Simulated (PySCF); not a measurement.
A species of formula C2H14N2O2Si3 has this rotational fingerprint, computed with PBE0/pcSseg-1 in PySCF (dipole) on a GFN2-xTB geometry, gas phase:

```
Rotational constants : A = 1503, B = 597.6, C = 519.7 MHz
Dipole components    : |μa| = 0.63 D, |μb| = 0.87 D, |μc| = 0.28 D
Inertial defect      : -209.55 u·Å²
κ                    : -0.84
```

Question: Which candidate fits, each taken in the one conformer that was computed?
A. `[CH3:1][NH:2][SiH:3]([NH:4][CH3:5])[Si:6]([OH:7])([OH:8])[SiH3:9]` with C1–N2–Si3–N4 171°, N2–Si3–N4–C5 167°, N2–Si3–Si6–O7 -83°, Si3–Si6–O7–H 65°, Si3–Si6–O8–H 139°
B. `[CH3:1][CH2:2][Si:3]([NH2:4])([NH2:5])[O:6][SiH2:7][O:8][SiH3:9]` with C1–C2–Si3–N4 70°, C2–Si3–N4–H 174° and -51°, C2–Si3–N5–H -60° and 76°, C2–Si3–O6–Si7 168°, Si3–O6–Si7–O8 -4°

Answer: B. It is CC[Si](N)(N)O[SiH2]O[SiH3], an asymmetric top, point group C1. The candidates at the same level (rigid rotor, commonest isotopes):

```csv
SMILES,A (MHz),B (MHz),C (MHz),μa (D),μb (D),μc (D),Δ (u·Å²),point group,rotor
CC[Si](N)(N)O[SiH2]O[SiH3],1503,597.6,519.7,0.63,0.87,0.28,-209.55,C1,asymmetric top
CN[SiH](NC)[Si](O)(O)[SiH3],1119,748.1,519.0,0.95,0.45,2.08,-153.34,C1,asymmetric top
```

`CN[SiH](NC)[Si](O)(O)[SiH3]` has A 26 % too low. No structure here is proved a minimum.

Timing: of two timed runs behind this (PBE0/pcSseg-1 NMR shielding; inputs of 23 atoms), the shorter took 2.2 min of wall time and the longer 2.3 min, on one thread of Arm Neoverse N1. The hosts were shared with other jobs, which can slow a run.
